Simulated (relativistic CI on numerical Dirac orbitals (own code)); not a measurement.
Radial parameters of Md²⁸⁺

These numbers are calculated, not measured: Dirac-Coulomb-Breit CI, orbitals from a KLI potential per configuration, QED by a radiative potential, unscaled Slater integrals (own radial code, finite nucleus).

Slater integrals F^k, G^k are unscaled and averaged over j, outside the closed core [Kr] 4d10 4f14; ζ comes from projecting the Hamiltonian with its Breit term on Σ l·s of the shell.

- 5s²5p⁶5d⁵: F^2(5d,5d) = 161930, F^4(5d,5d) = 112120, ζ(5d) = 64033 cm⁻¹; <r>(5d) = 0.6436, <r^2>(5d) = 0.4655 (bohr units).
- 5s²5p⁶5d⁴5f: F^2(5d,5d) = 161970, F^4(5d,5d) = 112140, ζ(5d) = 64236, F^2(5d,5f) = 152370, F^4(5d,5f) = 104250, G^1(5d,5f) = 188660, G^3(5d,5f) = 121350, G^5(5d,5f) = 88832, ζ(5f) = 10550 cm⁻¹; <r>(5d) = 0.6433, <r^2>(5d) = 0.4651, <r>(5f) = 0.6974, <r^2>(5f) = 0.5512 (bohr units).
- 5s²5p⁵5d⁶: ζ(5p) = 636770, F^2(5d,5d) = 162020, F^4(5d,5d) = 112170, F^2(5p,5d) = 167340, G^1(5p,5d) = 206770, G^3(5p,5d) = 132260, ζ(5d) = 64296 cm⁻¹; <r>(5p) = 0.5869, <r^2>(5p) = 0.386, <r>(5d) = 0.6432, <r^2>(5d) = 0.4649 (bohr units).

Question: Give the Racah parameters of the d shell in 5s²5p⁶5d⁵.

Answer: B = F²/49 − 5F⁴/441 = 2034 cm⁻¹ and C = 35F⁴/441 = 8898 cm⁻¹.

Averages of the first 10 configurations, taken without configuration mixing, which lowers the lowest level and can move excited configurations by several eV; other configurations of the list can lie among them:

| Configuration | Parity | States | Average energy above the lowest level (eV) |
| --- | --- | --- | --- |
| 5s²5p⁶5d⁵ | even | 252 | 41.6 |
| 5s²5p⁶5d⁴5f | odd | 2940 | 213.6 |
| 5s²5p⁵5d⁶ | odd | 1260 | 228.6 |
| 5s²5p⁶5d⁴6p | odd | 1260 | 297.9 |
| 5s²5p⁶5d³5f6s | odd | 3360 | 400.2 |
| 5s²5p⁶5d³6s6p | odd | 1440 | 484.9 |
| 5s²5p⁶5d³6s² | even | 120 | 416.0 |
| 5s²5p⁶5d²5f6s² | odd | 630 | 590.7 |
| 5s²5p⁶5d²6s²6p | odd | 270 | 675.7 |
| 5p⁶5d⁷ | even | 120 | 761.1 |

The calculation behind this needed 1.5 s of wall time on one thread of Intel Xeon Platinum 8375C (Ice Lake). The host was shared, so the time is rough.
